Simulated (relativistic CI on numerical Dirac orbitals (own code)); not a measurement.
## Radial parameters of Db⁶⁰⁺

These numbers are calculated, not measured: Dirac-Coulomb-Breit CI, orbitals from a KLI potential per configuration, a model potential for QED, unscaled Slater integrals (own radial code, finite nucleus).

Slater integrals F^k, G^k are unscaled and averaged over j, outside the closed core [Ar] 3d10; ζ comes from projecting the Hamiltonian with its Breit term on Σ l·s of the shell.

- 4s2.4p6.4d9: ζ(4d) = 350160 cm⁻¹; <r>(4d) = 0.2617, <r^2>(4d) = 0.07851 (bohr units).
- 4s2.4p6.4d8.4f: F^2(4d,4d) = 379270, F^4(4d,4d) = 258170, ζ(4d) = 349860, F^2(4d,4f) = 384200, F^4(4d,4f) = 248600, G^1(4d,4f) = 370860, G^3(4d,4f) = 262370, G^5(4d,4f) = 194810, ζ(4f) = 77204 cm⁻¹; <r>(4d) = 0.2618, <r^2>(4d) = 0.0786, <r>(4f) = 0.2398, <r^2>(4f) = 0.06493 (bohr units).
- 4s2.4p5.4d10: ζ(4p) = 3.1893e+06 cm⁻¹; <r>(4p) = 0.2587, <r^2>(4p) = 0.07632 (bohr units).

Task: Give the Racah parameters of the d shell in 4s2.4p6.4d8.4f.

Result: B = F²/49 − 5F⁴/441 = 4813 cm⁻¹ and C = 35F⁴/441 = 20489 cm⁻¹.

Averages of the first 10 configurations, taken without configuration mixing, which lowers the lowest level and can move excited configurations by several eV; other configurations of the list can lie among them:

```
    Configuration  Parity  States  Average energy above the lowest level (eV)
      4s2.4p6.4d9    even      10                                        45.6
   4s2.4p6.4d8.4f     odd     630                                       463.2
     4s2.4p5.4d10     odd       6                                       633.8
   4s2.4p5.4d9.4f    even     840                                      1047.6
      4s.4p6.4d10    even       2                                      1243.8
    4s.4p6.4d9.4f     odd     280                                      1657.6
   4s2.4p6.4d8.5s    even      90                                      1187.0
4s2.4p6.4d7.4f.5s     odd    3360                                      1603.7
   4s2.4p6.4d8.5p     odd     270                                      1452.8
   4s2.4p6.4d8.5d    even     450                                      1712.0
```

Time and hardware: the calculation behind this needed 1.4 s on one thread of Intel Xeon 6975P-C (Granite Rapids). The host was shared with other jobs, which can slow a run.
